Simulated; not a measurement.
All-electron atom: Ac II in [Rn] 7s2 (the NIST ground configuration).

Method: scalar-relativistic Kohn-Sham, LB94 model potential, spin-unpolarised, spherical densities, finite nucleus; Fermi nuclear charge, rms radius 5.6697 fm; computed with a radial shooting solver on a logarithmic mesh with Libxc functionals.

Energy parts (hartree):
kinetic: 29867.2177
electron-nucleus: -64750.9778
Hartree: 9636.6644
(The LB94 potential has no energy functional, so no total or exchange-correlation energy is given.)

Orbitals (lengths in bohr, moments of r in powers of bohr):
| orbital | occ. | eigenvalue (hartree) | <1/r> |
|---|---|---|---|
| 1s | 2 | -3944.386 | 115.8 |
| 2s | 2 | -729.3517 | 27.28 |
| 2p | 6 | -613.1129 | 23.20 |
| 3s | 2 | -182.5129 | 10.08 |
| 3p | 6 | -149.9484 | 8.921 |
| 3d | 10 | -120.1128 | 8.313 |
| 4s | 2 | -45.71541 | 4.371 |
| 4p | 6 | -35.10317 | 3.876 |
| 4d | 10 | -23.86900 | 3.505 |
| 4f | 14 | -11.77404 | 3.162 |
| 5s | 2 | -10.20473 | 1.957 |
| 5p | 6 | -6.96662 | 1.687 |
| 5d | 10 | -3.46112 | 1.379 |
| 6s | 2 | -1.95939 | 0.8365 |
| 6p | 6 | -1.17456 | 0.6697 |
| 7s | 2 | -0.47224 | 0.3372 |
| 6d | 0 | -0.45085 | 0.4329 |
| 7p | 0 | -0.31897 | 0.2548 |

The highest occupied level is 7s at -12.850 eV. The electron density at the nucleus is 5.316e+06 e/bohr^3 (large components only). The density falls to 0.001 e/bohr^3 at r = 5.03 bohr. Summed over all electrons, <r^2> = 83.71 bohr^2, which gives a Langevin (diamagnetic) susceptibility term of -66.3 x 10^-6 cm^3/mol.

Timing: the calculation behind this took 12 s (wall time) on one thread (processor not recorded).
